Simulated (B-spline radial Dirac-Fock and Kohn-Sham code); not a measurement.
**Kohn-Sham estimates against Dirac-Fock for the levels of Am⁶⁺**

System: Am⁶⁺, configuration [Rn] 5f3.

The density-functional columns are spherical, spin-unpolarised Dirac-Kohn-Sham results without Breit or QED terms: −ε is minus the orbital energy of the initial state and ΔSCF the difference of two total energies. The reference in the last column comes from ΔSCF Dirac-Fock with Breit, self-energy and vacuum polarisation, finite nucleus, configuration average. All numbers are from a radial B-spline solver, in eV; a selection of levels is shown. For the 1s level of heavy atoms much of the gap between ΔSCF and the reference is the Breit and QED part, -824.6 eV here; for other levels the error of the functional can be larger.

```tsv
level	LDA −ε	LDA ΔSCF	PBE −ε	PBE ΔSCF	Dirac-Fock
K	125069.0	125884.5	125159.5	125978.3	125060.9
L1	23717.0	23877.2	23732.0	23891.8	23906.0
L2	22933.4	23143.8	22941.1	23151.3	23043.0
L3	18444.3	18604.5	18447.3	18607.3	18602.7
M1	6111.2	6161.9	6115.2	6165.8	6234.5
M2	5746.5	5801.6	5748.3	5803.3	5843.7
M3	4703.6	4750.6	4704.2	4751.0	4803.2
M4	4119.0	4175.4	4118.8	4175.1	4193.3
M5	3911.1	3964.8	3910.8	3964.5	3988.7
N1	1646.5	1670.6	1648.4	1672.5	1721.7
N2	1479.2	1503.5	1480.1	1504.4	1543.2
N3	1202.5	1224.6	1203.3	1225.4	1265.0
N4	934.4	956.7	934.5	956.8	981.6
N5	884.0	905.8	884.2	905.8	931.0
N6	531.0	553.7	530.5	553.2	556.1
N7	517.5	539.9	517.0	539.4	543.0
O1	434.2	447.6	433.9	447.4	464.8
O2	367.0	380.1	366.6	379.7	391.3
O3	297.9	310.0	297.9	310.0	323.1
O4	198.4	209.7	198.2	209.5	211.4
O5	187.8	198.9	187.7	198.8	200.9
O6,7	78.43	87.59	78.15	87.31	84.95
P1	123.9	131.9	123.5	131.6	134.3
P2	102.2	109.7	101.8	109.3	108.1
P3	87.93	94.83	87.66	94.54	93.42
```

Task: Order the estimates of the K (1s) level by their distance from the Dirac-Fock value, nearest first.
A. PBE ΔSCF
B. LDA −ε
C. PBE −ε
D. LDA ΔSCF

Result: B (8.1 eV), C (98.6 eV), D (823.6 eV), A (917.4 eV).

An eigenvalue near the reference for a deep level is a cancellation of errors: it lacks relaxation, carries self-interaction and omits Breit and QED terms.

Values without a named source are computed, but for edge energies of neutral atoms, which are taken from tables.
